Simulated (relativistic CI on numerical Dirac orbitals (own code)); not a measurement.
Forbidden lines of Ac37+

Method of calculation: Dirac-Coulomb-Breit CI, KLI orbitals optimised for each configuration, model QED (radiative potential, 1s self-energy scaled to tabulated hydrogen-like ionisation energies), unscaled Slater integrals (own radial code, finite nucleus).

Configurations in the expansion (outside the closed core [Ar] 3d10): 4s²4p⁶4d¹⁰4f⁶, 4s²4p⁶4d⁹4f⁷, 4s²4p⁶4d¹⁰4f⁵5s, 4s²4p⁶4d¹⁰4f⁵5p, 4s²4p⁵4d¹⁰4f⁷, 4s²4p⁶4d¹⁰4f⁴5s², 4s²4p⁶4d¹⁰4f⁴5s5p, 4s²4p⁶4d¹⁰4f⁵6p, 4p⁶4d¹⁰4f⁸. Levels of other configurations are missing.

| λ vac (nm) | Lower | Upper | Type | A (s⁻¹) | E lower (cm⁻¹) | E upper (cm⁻¹) |
| --- | --- | --- | --- | --- | --- | --- |
| 62.884 | 4s²4p⁶4d¹⁰4f⁶ ⁷F2 [3] | 4s²4p⁶4d¹⁰4f⁶ ⁵G3 [34] | M1 | 4.69e+03 | 91249.0 | 250273.2 |
| 82.852 | 4s²4p⁶4d¹⁰4f⁶ ⁷F0 [8] | 4s²4p⁶4d¹⁰4f⁶ ⁵F1 [36] | M1 | 1.93e+04 | 134603.1 | 255300.9 |
| 89.380 | 4s²4p⁶4d¹⁰4f⁶ ⁷F5 [7] | 4s²4p⁶4d¹⁰4f⁶ ³H4 [33] | M1 | 5.27e+03 | 133919.1 | 245801.3 |
| 90.572 | 4s²4p⁶4d¹⁰4f⁶ ⁵D1 [2] | 4s²4p⁶4d¹⁰4f⁶ ³F2 [10] | M1 | 1.61e+04 | 55406.7 | 165815.9 |
| 92.758 | 4s²4p⁶4d¹⁰4f⁶ ⁷F3 [4] | 4s²4p⁶4d¹⁰4f⁶ ⁵G2 [23] | M1 | 9.87e+03 | 112846.6 | 220654.3 |
| 95.584 | 4s²4p⁶4d¹⁰4f⁶ ⁷F4 [6] | 4s²4p⁶4d¹⁰4f⁶ ⁵G3 [26] | M1 | 1.67e+04 | 127442.4 | 232062.8 |
| 98.277 | 4s²4p⁶4d¹⁰4f⁶ ⁷F5 [7] | 4s²4p⁶4d¹⁰4f⁶ ⁵K6 [28] | M1 | 5.72e+03 | 133919.1 | 235672.3 |
| 105.51 | 4s²4p⁶4d¹⁰4f⁶ ³H6 [5] | 4s²4p⁶4d¹⁰4f⁶ ³H5 [18] | M1 | 8.16e+03 | 114369.9 | 209147.1 |
| 115.30 | 4s²4p⁶4d¹⁰4f⁶ ⁷F3 [4] | 4s²4p⁶4d¹⁰4f⁶ ⁵D2 [16] | M1 | 7.93e+03 | 112846.6 | 199579.9 |
| 117.46 | 4s²4p⁶4d¹⁰4f⁶ ⁷F2 [3] | 4s²4p⁶4d¹⁰4f⁶ ³G3 [12] | M1 | 7.93e+03 | 91249.0 | 176384.9 |
| 118.40 | 4s²4p⁶4d¹⁰4f⁶ ³F2 [10] | 4s²4p⁶4d¹⁰4f⁶ ⁵G3 [34] | M1 | 1.42e+04 | 165815.9 | 250273.2 |
| 122.37 | 4s²4p⁶4d¹⁰4f⁶ ⁷F2 [3] | 4s²4p⁶4d¹⁰4f⁶ ⁷F1 [11] | M1 | 1.82e+04 | 91249.0 | 172965.3 |
| 126.27 | 4s²4p⁶4d¹⁰4f⁶ ⁵D1 [2] | 4s²4p⁶4d¹⁰4f⁶ ⁷F0 [8] | M1 | 3.38e+04 | 55406.7 | 134603.1 |
| 132.21 | 4s²4p⁶4d¹⁰4f⁶ ³H6 [5] | 4s²4p⁶4d¹⁰4f⁶ ⁵L7 [14] | M1 | 6.82e+03 | 114369.9 | 190007.6 |
| 132.59 | 4s²4p⁶4d¹⁰4f⁶ ⁷F3 [4] | 4s²4p⁶4d¹⁰4f⁶ ⁷F4 [13] | M1 | 3.81e+03 | 112846.6 | 188267.1 |
| 164.41 | 4s²4p⁶4d¹⁰4f⁶ ⁷F4 [6] | 4s²4p⁶4d¹⁰4f⁶ ⁷F4 [13] | M1 | 4.90e+03 | 127442.4 | 188267.1 |
| 165.36 | 4s²4p⁶4d¹⁰4f⁶ ⁷F5 [15] | 4s²4p⁶4d¹⁰4f⁶ ⁵K5 [35] | M1 | 7.79e+03 | 190664.7 | 251138.6 |
| 176.23 | 4s²4p⁶4d¹⁰4f⁶ ⁷F5 [7] | 4s²4p⁶4d¹⁰4f⁶ ⁷F5 [15] | M1 | 6.41e+03 | 133919.1 | 190664.7 |
| 187.57 | 4s²4p⁶4d¹⁰4f⁶ ⁷F6 [9] | 4s²4p⁶4d¹⁰4f⁶ ⁵L6 [22] | M1 | 5.96e+03 | 163540.8 | 216855.3 |
| 203.37 | 4s²4p⁶4d¹⁰4f⁶ ³H6 [5] | 4s²4p⁶4d¹⁰4f⁶ ⁷F6 [9] | M1 | 6.34e+03 | 114369.9 | 163540.8 |

Terms are leading LS components. Brackets give the number of a level in order of energy, since labels repeat. The list gives strong lines, with weight on those to low levels, among the lowest 400 of 9685 levels, so that lines to higher ones, which can be the strongest, are missing. Levels whose partners in the same complex of configurations lie outside the list can be far off, and so can their lines. Rates are taken at the computed energies, electric ones in the length gauge.

At this charge energies of transitions that change n are usually good to better than 1 %, and those within a shell (Δn = 0) to a few per cent. Terms inside the open d or f shell come out 10 to 20 % too wide with unscaled integrals.

LS names give the leading component of a level, which can be under half, so a name can repeat, a term be missing and a line seem to break the LS rules.

Timing: the run behind this took 16 s of wall time on one thread (processor not recorded).
